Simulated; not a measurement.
Reactions of C3H6OSe (`C=C[Se]CO`).

Calculated with an electronic-structure code (gas phase, PBE0-D4/def2-TZVP geometries, no zero-point term in ΔE). CCSD(T)/CBS is the MP2 limit (def2-TZVPP, def2-QZVPP) plus CCSD(T) − MP2 in def2-TZVPP, frozen cores. This one scheme is used for every species. Double bonds are as drawn, so ΔE can hold a change between cis and trans. Functionals use def2-TZVPP. B3LYP here is the variant with VWN-RPA as its local correlation; programs differ in this. Elements past krypton have def2 core potentials. For Ge, Se, Sn outer-core shells are correlated without core-valence functions, which leaves a few kJ/mol of doubt a bond. Scalar relativity is left out up to krypton. Each species was taken in one conformer, which may not be the lowest.

```tsv
reaction	B3LYP-D4 (kJ/mol)	ωB97X-V (kJ/mol)	PBE-D4 (kJ/mol)	r2SCAN-D4 (kJ/mol)	CCSD(T)/CBS(def2) (kJ/mol)
`C=C[Se]CO` → `C/C(O)=C\[SeH]`	-37	-44	-39	-41	-36
`C=C[Se]CO` + `[CH3][Sn]([CH3])([CH3])[CH3]` → `C=C[Se][Sn]([CH3])([CH3])[CH3]` + `CCO`	-105	-103	-97	-101	-106
`C=C[Se]CO` + `CF` → `OC[Se]CF` + `C=C`	-1	-4	-1	-1	-1
`C=C[Se]CO` + CH₄ → `C[Se]CO` + `C=C`	15	11	20	19	12
`C=C[Se]CO` + `CC[BH][AlH2]` → `C=C[Se]CC` + `OC[BH][AlH2]`	4	4	6	5	3
`C=C[Se]CO` + GeH₄ → `C=C[Se][GeH3]` + CH₃OH	-81	-80	-75	-77	-83
`C=C[Se]CO` → `CO/C=C\[SeH]`	16	14	19	17	25
`C=C[Se]CO` → `OC1([SeH])CC1`	20	-7	7	5	12
`C=C[Se]CO` + `C=C` → `C=CC[Se]C=C` + H₂O	-57	-55	-57	-57	-66
`C=C[Se]CO` + `CCCCO` → `C=COCCCC` + `OC[SeH]`	3	1	5	3	12
```

Largest T1 diagnostic: 0.012, for GeH₄.

Wall-clock times of runs on species here (3 to 19 atoms): PBE-D4/def2-TZVPP single point (23 runs), 0.25 to 19 s each on 2 to 4 threads, plus one NVIDIA H100 GPU for 5 of the runs; PBE0-D4/def2-TZVP vibrational analysis (13 runs), 0.8 s to 8.1 min each on 2 to 4 threads. They ran on various AMD EPYC, Arm Neoverse and Intel Xeon processors (where recorded). Some hosts and some GPUs were shared, so the times are rough. The program was a development build.
